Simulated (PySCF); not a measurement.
**First hyperpolarisability: SMILES [SiH3][SiH2]C=S, CH₆SSi₂**

Molfile (atoms numbered from 1):
```
CH6SSi2
     RDKit          3D

 10  9  0  0  0  0  0  0  0  0999 V2000
   -1.5985   -0.3668   -0.2199 Si  0  0  0  0  0  4  0  0  0  0  0  0
    0.3404    0.8773    0.0780 Si  0  0  0  0  0  4  0  0  0  0  0  0
    1.7844   -0.3357    0.0965 C   0  0  0  0  0  0  0  0  0  0  0  0
    2.3601   -1.0294    1.4469 S   0  0  0  0  0  0  0  0  0  0  0  0
   -2.7498    0.5331   -0.3125 H   0  0  0  0  0  0  0  0  0  0  0  0
   -1.5560   -1.1539   -1.4555 H   0  0  0  0  0  0  0  0  0  0  0  0
   -1.8419   -1.2985    0.8816 H   0  0  0  0  0  0  0  0  0  0  0  0
    0.4047    1.6305    1.3311 H   0  0  0  0  0  0  0  0  0  0  0  0
    0.6390    1.8023   -1.0233 H   0  0  0  0  0  0  0  0  0  0  0  0
    2.2265   -0.6543   -0.8455 H   0  0  0  0  0  0  0  0  0  0  0  0
  1  2  1  0
  2  3  1  0
  3  4  2  0
  1  5  1  0
  1  6  1  0
  1  7  1  0
  2  8  1  0
  2  9  1  0
  3 10  1  0
M  END
```

Computed, not measured: quadratic response B3LYP/def2-SVPD first hyperpolarisability, Taylor convention, gas phase in PySCF 2.14.0. Geometry: GFN2-xTB.

Q: What is the first hyperpolarisability, and how does it disperse?

A: In au, Taylor convention; the vector part is βᵢ = ⅓ Σⱼ (βᵢⱼⱼ + βⱼᵢⱼ + βⱼⱼᵢ); β∥ is 3/5 of the vector part along the dipole, the dipole points from − to +:
```csv
process,λ (nm),β vector norm,β∥,β HRS,depolarisation ratio
"static β(0;0,0)",∞,267.9,139.9,123.8,3.70
"second harmonic β(−2ω;ω,ω)",1907,307.9,161.0,140.9,3.74
"Pockels β(−ω;ω,0)",1907,280.9,146.7,–,–
"Pockels β(−ω;ω,0)",1340,294.6,153.9,–,–
```

Second harmonics within 0.3 eV of the first excitation or beyond it are left out.

Q: Which lowest excitations, dipole and polarisabilities go with it?

A: S1 1.85 eV (f = 0.001); S2 4.82 eV (f = 0.152); S3 4.98 eV (f = 0.017); dipole 1.93 D; isotropic α 93.9 au static, 94.4 au at 1907 nm, 94.9 au at 1340 nm, 95.9 au at 953.5 nm.

Run time: the PySCF run behind this (10 atoms in its input) took 5.8 s of wall time on one thread of AMD EPYC 9R45, with a peak memory of 0.55 GiB. The host was shared, so the time is rough.
